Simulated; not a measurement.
```yaml
crystal:
  periodic: [false, false, false]
  atoms:
    - {symbol: C, position_ang: [-0.658883, 0.140228, 3.143528]}
    - {symbol: C, position_ang: [-0.678617, 0.134008, 1.928467]}
    - {symbol: Hf, position_ang: [-0.689830, 0.119558, -0.241940]}
    - {symbol: F, position_ang: [-2.446579, 0.424727, -0.858323]}
    - {symbol: C, position_ang: [0.614353, 1.685586, -0.988699]}
    - {symbol: C, position_ang: [1.354823, 2.556792, -1.400410]}
    - {symbol: C, position_ang: [-0.001853, -1.808667, -0.962806]}
    - {symbol: C, position_ang: [0.394809, -2.886293, -1.360531]}
    - {symbol: H, position_ang: [-0.639773, 0.145343, 4.210825]}
    - {symbol: H, position_ang: [0.794868, -3.532609, -1.409038]}
    - {symbol: H, position_ang: [0.744868, -3.832609, -1.709038]}
basis:
  gaussian: {orbitals: def2-SVPD, fitting: {mean_field: def2-universal-jkfit}}
total_charge: 1
magnetization: {spin_polarized: true, initial_magnetization: 1}
hamiltonian: {xc: {name: r2SCAN0}}
accuracy: high
output: {forces: true}
```

```sh
$ dft run in.yaml --threads 4 --pin off --events-out ev --progress --plain --max-ram 11315MiB
```

Output, abridged:

```
Functional definition: r2SCAN0
808 factors; integrals over basis functions are off by at most 1.8e-1 eV
mean field evaluation 1: about -10235.2984 eV, gradient 6.1e1 eV
mean field evaluation 2: about -10173.3218 eV, gradient 1.4e2 eV
mean field evaluation 4: about -10250.0375 eV, gradient 2.1e1 eV
mean field evaluation 8: about -10252.3495 eV, gradient 4.7e-1 eV
mean field evaluation 16: about -10252.3689 eV, gradient 6.8e-3 eV
mean field evaluation 32: about -10252.3689 eV, gradient 4.4e-5 eV
mean field -10252.36888373 eV, -376.7676071719 hartree, gradient 5.3e-8 eV, S^2 0.835322; 2 other end points of the search recorded, 0 dependent functions left out
reference -10252.36889325 eV, -376.7676075216 hartree; 30, 29 occupied and 172, 173 virtual orbitals, 808 factors
Total energy: -10252.36889325 eV, -376.7676075216 hartree
Atom 0 at    -0.658883     0.140228     3.143528 Å, force     0.014163    -0.012345     0.540659 eV/Å
Atom 1 at    -0.678617     0.134008     1.928467 Å, force     0.055549    -0.159561    -1.568154 eV/Å
Atom 2 at    -0.689830     0.119558    -0.241940 Å, force    -0.892164     3.064021     1.334946 eV/Å
Atom 3 at    -2.446579     0.424727    -0.858323 Å, force     0.288831    -0.201592     0.020054 eV/Å
Atom 4 at     0.614353     1.685586    -0.988699 Å, force    -1.286418    -1.729742     0.713888 eV/Å
Atom 5 at     1.354823     2.556792    -1.400410 Å, force     1.013232     1.192333    -0.565381 eV/Å
Atom 6 at    -0.001853    -1.808667    -0.962806 Å, force     0.835425    -2.611898    -1.096430 eV/Å
Atom 7 at     0.394809    -2.886293    -1.360531 Å, force   -17.033153    27.740653     2.263068 eV/Å
Atom 8 at    -0.639773     0.145343     4.210825 Å, force    -0.002566     0.015301     0.285078 eV/Å
Atom 9 at     0.794868    -3.532609    -1.409038 Å, force    23.150640     3.987690    30.462040 eV/Å
Atom 10 at     0.744868    -3.832609    -1.709038 Å, force    -6.143538   -31.284861   -32.389767 eV/Å
Dipole moment:     1.044496    -2.210281    -0.452817 e Å
```

In this input one atom was put on top of another. Self-consistency was reached. The result belongs to that input, not to the molecule as meant.
